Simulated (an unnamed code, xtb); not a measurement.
One start, two levels: C5H4O (intended: SMILES O=C1C=CC=C1), flat, all ring bonds of one length, slightly longer.

```xyz
10

O     -0.1432     1.9964    -1.8325
C     -0.0647     0.9015    -0.8275
C     -1.1619     0.4654     0.0786
C     -0.6504    -0.6552     0.9140
C      0.7629    -0.9116     0.5242
C      1.1249     0.0505    -0.5521
H     -2.1567     0.8886     0.1224
H     -1.2080    -1.1895     1.6715
H      1.4128    -1.6650     0.9487
H      2.0844     0.1191    -1.0474
```
Charge 0, spin multiplicity 1.

With GFN2-xTB (xtb) the first stationary point (minimum) lies 2.80 eV below the start; the intended bonds are there; point group C2v.

Question: What does PBE0-D3(BJ)/def2-TZVP, restricted in the unnamed code give from the same start?

Answer: The same connectivity: the first stationary point (minimum) lies 2.92 eV below the start; the intended bonds are there; point group C2v.
Bonds (Å): O1–C2 1.203, C2–C3 1.502, C2–C6 1.502, C3–C4 1.332, C3–H7 1.079, C4–C5 1.494, C4–H8 1.082, C5–C6 1.332, C5–H9 1.082, C6–H10 1.079; angles (°): O1–C2–C3 127.1, O1–C2–C6 127.1, C3–C2–C6 105.9, C2–C3–C4 107.2, C2–C3–H7 123.7, C4–C3–H7 129.1, C3–C4–C5 109.8, C3–C4–H8 126.8, C5–C4–H8 123.4, C4–C5–C6 109.8, C4–C5–H9 123.4, C6–C5–H9 126.8, C2–C6–C5 107.2, C2–C6–H10 123.7 (the first ones only).  Bonds are judged by distance (1.2 times the sum of covalent radii, 1.32 for bridging hydrogen, 1.5 where pieces are held stiffly; atoms across a flat four-ring of two O, N, S or halogen bridges, and doubly bridged s-block atoms, are not joined).
